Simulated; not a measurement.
Task: Coulomb parameter of the 6d shell of the dubnium ion Db+ in the model configuration [Rn] 5f14 6d3 7s1, as a second difference U = [E(n + 0.5) + E(n - 0.5) - 2 E(n)] / (0.5)^2 with all orbitals relaxed. "Bare": the charge of the atom changes with n. "Screened": the 7s shell takes up the change at fixed total charge, which measures U(6d,6d) + U(7s,7s) - 2 U(6d,7s). All-electron calculation, Dirac Kohn-Sham, PBE, spin-unpolarised, spherical densities, point nucleus; open shells are shared between the two j in proportion to 2j + 1. Program: a radial shooting solver on a logarithmic mesh with Libxc functionals. Estimate both.

Result: U(bare) = 8.122 eV, U(screened by 7s) = 0.249 eV.

Timing: 5 timed runs behind this needed 0.31 to 0.33 s of wall time each (median 0.31 s), on one thread (processor not recorded).
